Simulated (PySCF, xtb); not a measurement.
C3H8GeO3, SMILES C=C[CH2][Ge]([OH])([OH])[OH] (connectivity only; charge and spin as stated), charge +1, multiplicity 2. The values are those of a single conformer.

Harmonic wavenumbers (cm⁻¹) from GFN2-xTB (xtb) at its own minimum, in rising order: 38, 82, 119, 133, 182, 196, 203, 217, 276, 303, 324, 356, 418, 482, 580, 639, 642, 704, 750, 784, 795, 898, 916, 940, 1020, 1025, 1188, 1257, 1332, 1397, 1511, 2971, 3004, 3048, 3084, 3128, 3543, 3548, 3559.

Problem. What does PBE-D3(BJ)/def2-SVP (PySCF) give at its own minimum? (The exact figures need the calculation; the answer reports its results.)

Solution. 43, 65, 122, 151, 188, 207, 216, 228, 243, 291, 334, 373, 411, 492, 665, 722, 735, 738, 841, 871, 885, 904, 932, 954, 982, 1013, 1192, 1243, 1351, 1427, 1504, 3026, 3086, 3110, 3130, 3205, 3680, 3681, 3686. Paired by order, the mean absolute difference is 42 cm⁻¹ and the zero-point energies are 65.2 and 67.1 kcal/mol.
